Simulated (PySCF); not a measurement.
**Correlation energy of Si⁻ (silicon, charge -1)**

[Ne] 3s2 3p3, high-spin 4S determinant. Computed with PySCF 2.14 in x2c-QZVPPall with one added diffuse shell each of s, p, d, f type (10s7p5d3f1g, 86 functions), with the spin-free X2C one-electron Hamiltonian (Gaussian nucleus). Frozen: 1s2; 13 electrons correlated.

| level | correlation energy (mhartree) |
| --- | --- |
| CCSD | -273.16 |
| (T) | -7.26 |
| CCSD(T) | -280.42 |

Diagnostics: T1 = 0.0066, D1 = 0.0212, largest double amplitude 0.044.

Cost of the coupled-cluster step: roughly 60 core-seconds, for 13 correlated electrons.

Iterations:

```
CC2 = 0
CCSD nocc = (np.int64(8), np.int64(5)), nmo = (85, 85)
frozen orbitals [[0], [0]]
max_cycle = 100
direct = 0
conv_tol = 1e-08
conv_tol_normt = 1e-06
diis_space = 8
diis_start_cycle = 0
Init t2, MP2 energy = -0.260025507953003
Init E_corr(UCCSD) = -0.260025508000606
cycle = 1  E_corr(UCCSD) = -0.268905216192391  dE = -0.00887970819  norm(t1,t2) = 0.0476009
cycle = 2  E_corr(UCCSD) = -0.272123870718707  dE = -0.00321865453  norm(t1,t2) = 0.0139485
cycle = 3  E_corr(UCCSD) = -0.273141853798886  dE = -0.00101798308  norm(t1,t2) = 0.00538037
cycle = 4  E_corr(UCCSD) = -0.273184519460876  dE = -4.2665662e-05  norm(t1,t2) = 0.00138229
cycle = 5  E_corr(UCCSD) = -0.273150881052106  dE = 3.36384088e-05  norm(t1,t2) = 0.000597824
cycle = 6  E_corr(UCCSD) = -0.273155977038284  dE = -5.09598618e-06  norm(t1,t2) = 0.000192978
cycle = 7  E_corr(UCCSD) = -0.273158471489933  dE = -2.49445165e-06  norm(t1,t2) = 4.14581e-05
cycle = 8  E_corr(UCCSD) = -0.273157720305675  dE = 7.51184258e-07  norm(t1,t2) = 1.34878e-05
cycle = 9  E_corr(UCCSD) = -0.273157710842825  dE = 9.46284917e-09  norm(t1,t2) = 3.0199e-06
cycle = 10  E_corr(UCCSD) = -0.273157752918143  dE = -4.20753173e-08  norm(t1,t2) = 8.42295e-07
cycle = 11  E_corr(UCCSD) = -0.273157739854822  dE = 1.3063321e-08  norm(t1,t2) = 3.12062e-07
cycle = 12  E_corr(UCCSD) = -0.27315774466024  dE = -4.80541784e-09  norm(t1,t2) = 1.30227e-07
UCCSD converged
E(UCCSD) = -289.7673623729846  E_corr = -0.2731577446602396
UCCSD(T) correction = -0.00726462307644802
```

This basis was not built for core-valence correlation, so the inner-shell part is incomplete.
